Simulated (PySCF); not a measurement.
Ligand exchange on a metal centre used in film growth or etching (Hf OH-OCH3). Gas-phase values, no solvent. One relaxed conformer stands for each flexible species; it need not be the lowest.

The HOMO–LUMO gap from two functionals at the same geometries (BP86-D3(BJ)/def2-SVP), both in PySCF: PBE-D3(BJ)/def2-TZVP and TPSSh-D3(BJ)/def2-TZVP. 

```csv
species,PBE-D3(BJ)/def2-TZVP (eV)
1 of 4 OH replaced by OCH3 ([Hf(OH)3(OCH3)]),5.64
2 of 4 OH replaced by OCH3 ([Hf(OH)2(OCH3)2]),5.46
3 of 4 OH replaced by OCH3,5.43
4 of 4 OH replaced by OCH3,5.48
```

Problem. What does TPSSh-D3(BJ)/def2-TZVP give for each?

Solution. 
- 1 of 4 OH replaced by OCH3 ([Hf(OH)3(OCH3)]): 6.84
- 2 of 4 OH replaced by OCH3 ([Hf(OH)2(OCH3)2]): 6.66
- 3 of 4 OH replaced by OCH3: 6.63
- 4 of 4 OH replaced by OCH3: 6.68
Over these rows, drawn at random from the members with no instability flagged (it was tested for open shells, ions and some series alone), PBE minus TPSSh-D3(BJ): mean -1.20 eV, from -1.20 eV to -1.20 eV.
